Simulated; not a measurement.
Two structures of CH$_{9}$NOSi, singlet, reached by relaxing down either side of one saddle point (PBE0-D4/def2-TZVP). Energies are electronic, without zero-point energy. Program: an electronic-structure code. Basis: def2-TZVPP and def2-QZVPP. Cores are frozen in the correlated methods. Extrapolation: Hartree–Fock as exp(−7.88 √X), correlation as X^−2.97. First:

```
13
angstrom
Si -0.8669 -0.0505 1.4438
N -0.1349 -0.5787 -0.0346
C -0.6388 -0.1041 -1.3162
H -0.7242 1.4275 1.5120
H -0.1408 -0.7078 2.5580
H -2.3212 -0.3679 1.5561
H 1.7081 0.1144 -0.1529
O 2.6146 0.3848 -0.3810
H 0.1253 -1.5550 -0.0652
H -0.8160 0.9728 -1.2580
H -1.5789 -0.5806 -1.6190
H 0.1038 -0.2669 -2.1004
H 2.6699 1.3120 -0.1427
```

Second:

```xyz
13
angstrom
Si 0.1651 0.4097 1.3289
N 0.2612 -0.3417 -0.7944
C -1.0008 -0.2458 -1.5115
H -0.2857 1.6495 0.6285
H 0.2046 0.8898 2.7678
H -0.9049 -0.6295 1.4064
H 0.9944 0.1925 -1.2459
O 1.7653 -0.0731 1.1873
H 0.5913 -1.2980 -0.7353
H -1.3180 0.7982 -1.5332
H -1.7605 -0.8111 -0.9688
H -0.9495 -0.6199 -2.5382
H 2.2375 0.0791 2.0082
```

Which bonds change from the first to the second?

CH₇NSi ([CH3][NH][SiH3]) + H₂O → SiH₄O ([OH][SiH3]) + CH₅N ([CH3][NH2]); bonds formed: Si1–O8, N2–H7; bonds broken: Si1–N2, H7–O8.

Give the saddle point's structure and its height above each. (An estimate is asked for; the value comes from the calculation.)

Computed: 1.067 eV above the first and 1.457 eV above the second (CCSD(T) at an estimated basis limit (MP2 extrapolated from triple and quadruple zeta, plus CCSD(T) − MP2 in triple zeta)).
Si1  (-0.160, 0.229, 1.237)
N2  (0.125, -0.568, -0.428)
C3  (-0.805, -0.196, -1.490)
H4  (-0.558, 1.656, 1.181)
H5  (0.568, -0.338, 2.405)
H6  (-1.521, -0.415, 1.465)
H7  (1.194, 0.028, -0.295)
O8  (1.664, 0.855, 0.529)
H9  (0.191, -1.577, -0.344)
H10  (-0.752, 0.883, -1.645)
H11  (-1.834, -0.454, -1.227)
H12  (-0.542, -0.690, -2.427)
H13  (2.430, 0.587, 1.039)
(Å)

The T1 diagnostic stays at or below 0.011.

The step is the kind of ligand exchange by which a precursor binds to a hydroxyl group, or is hydrolysed, in atomic layer deposition of oxides.

Labels in which every atom is bracketed show which atoms are joined, not bond orders.

For scale, one of the runs: CCSD(T)/def2-TZVPP, 261 basis functions, launched by `dft run in.yaml --threads 4 --pin off --events-out ev --progress --plain --max-ram 9574MiB`. Hardware: 4 CPU threads of an Intel Xeon, shared host. Wall time 3.1 min; peak host memory 6.3 GiB.
